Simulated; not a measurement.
Isoelectronic series with 12 electrons, all held in the configuration [Ne] 3s2, which need not be the ground one along the series. Calculated with a radial shooting solver on a logarithmic mesh with Libxc functionals: scalar-relativistic Kohn-Sham, LDA (Slater exchange, Perdew-Wang correlation), spin-polarised, spherical densities, finite nucleus; Fermi nuclear charge, rms radius of each element as measured or else 0.836 A^(1/3) + 0.57 fm. Total energies (hartree) and orbital eigenvalues (Ry) (* marks an orbital that is empty in some or all of the ions):

ion    E (hartree)        3p*         3s         2p
Hf60+  -10884.9153  -450.0952  -478.6182  -1070.557
Ta61+  -11223.1608  -465.0720  -495.0501  -1105.263
W62+   -11567.7435  -480.3158  -511.8222  -1140.575
Re63+  -11918.7650  -495.8282  -528.9402  -1176.496
Os64+  -12276.2687  -511.6107  -546.4078  -1213.030
Ir65+  -12640.4303  -527.6648  -564.2333  -1250.180
Pt66+  -13011.2615  -543.9921  -582.4196  -1287.951
Au67+  -13388.9092  -560.5941  -600.9741  -1326.345
Hg68+  -13773.4367  -577.4726  -619.9018  -1365.366
Tl69+  -14164.9952  -594.6292  -639.2106  -1405.019
Pb70+  -14563.6500  -612.0657  -658.9055  -1445.306
Bi71+  -14969.5449  -629.7836  -678.9945  -1486.232
Po72+  -15382.7459  -647.7850  -699.4830  -1527.802
At73+  -15803.5585  -666.0712  -720.3850  -1570.017
Rn74+  -16231.5586  -684.6450  -741.6884  -1612.885
Fr75+  -16667.6349  -703.5072  -763.4286  -1656.407
Ra76+  -17111.5263  -722.6602  -785.5997  -1700.589
Ac77+  -17563.6870  -742.1056  -808.2220  -1745.433

Timing: 18 timed runs behind this took 0.13 to 5.2 s of wall time each (median 0.14 s), on one thread of Arm Neoverse N1. The hosts were shared, so the times are rough.
